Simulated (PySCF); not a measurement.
From one molecule to another.

First species: C₅H₉N₂O (charge +1).
Numbering: `[CH3:1][O:2][CH2:3][c:4]1[cH:5][nH+:6][cH:7][nH:8]1` (hydrogens: H9, H10, H11 on C1; H12, H13 on C3; H14 on C5; H15 on N6; H16 on C7; H17 on N8)

Second species: C5H10N2Si.
Structure used (GFN2-xTB), in Å, numbered top down from 1:
```
atom  x, y, z in Å
C1     3.3559    0.4243    0.2274
C2     2.0236   -0.0476   -0.0843
C3     0.9281   -0.4699   -0.3273
C4    -0.4294   -0.8803   -0.6593
C5    -1.2394   -1.1781    0.6121
N6    -1.7730    0.0894    1.0530
Si7   -2.0006    1.1905   -0.2476
N8    -1.1620    0.1674   -1.3507
H9     3.9836    0.3915   -0.6631
H10    3.3097    1.4508    0.5903
H11    3.8035   -0.2028    0.9982
H12   -0.3808   -1.7766   -1.2963
H13   -0.5963   -1.6130    1.3851
H14   -2.0350   -1.8990    0.3754
H15   -2.3734    0.0244    1.8567
H16   -1.3901    2.4621    0.1483
H17   -3.3512    1.3596   -0.7936
H18   -0.6821    0.5136   -2.1649
```

Levels: CAM-B3LYP/def2-SVPD for HOMO energy, LUMO energy, HOMO–LUMO gap and static isotropic polarisability; TDDFT CAM-B3LYP/def2-SVPD for lowest singlet excitation; TDA CAM-B3LYP/def2-SVPD for lowest triplet excitation (Tamm–Dancoff). Geometries: GFN2-xTB. All species are isolated and taken at one optimised geometry, non-relativistic unless stated. Electronic properties by PySCF.

Dipoles, sizes and rotational constants follow the conformer. The torsions of the flexible species, by atom-mapped SMILES:
- `[CH3:1][O:2][CH2:3][c:4]1[cH:5][nH+:6][cH:7][nH:8]1`: C1–O2–C3–C4 180°, O2–C3–C4–C5 180°

The conformers of `CC#C[C@H]1CN[SiH2]N1` aren't listed.

(1) Which has the higher HOMO–LUMO gap?

(2) Which has the higher HOMO energy?

(3) Which has the higher S1 energy?

(4) Which has the higher static isotropic polarisability?

(5) Which of the two has the higher T1 energy, and by how much?

(6) Which has the higher LUMO energy?

Answers

(1) The second: 9.15 eV against 8.86 eV, a difference of 0.29 eV.

(2) The second: -7.97 eV against -12.94 eV, a difference of 4.97 eV.

(3) The first: 6.13 eV against 5.92 eV, a difference of 0.21 eV.

(4) The second: 95.1 au against 70.6 au, a difference of 24.5 au.

(5) The second: 5.48 eV against 4.40 eV, a difference of 1.08 eV.

(6) The second: 1.18 eV against -4.08 eV, a difference of 5.26 eV.

On the first: No computed singlet falls in the visible range (750 to 380 nm, 1.65 to 3.26 eV); S1 lies 2.87 eV above its blue end. The principal polarisabilities are 48.5, 72.0 and 91.4 au; their mean is the isotropic value.

On the second: The polarisability is 14.10 Å³ as a volume (1 au = 0.148185 Å³), or 1.40 au for each of the 68 electrons. In wavenumbers S1 is 47700 cm⁻¹ (1 eV = 8065.54 cm⁻¹).

Of two timed runs behind this (TDDFT CAM-B3LYP/def2-SVPD; inputs of 17 to 18 atoms), the shorter took 76 s of wall time and the longer 2.1 min, on one thread of Arm Neoverse N1 (where recorded). Some hosts were shared with other jobs, which can slow a run.
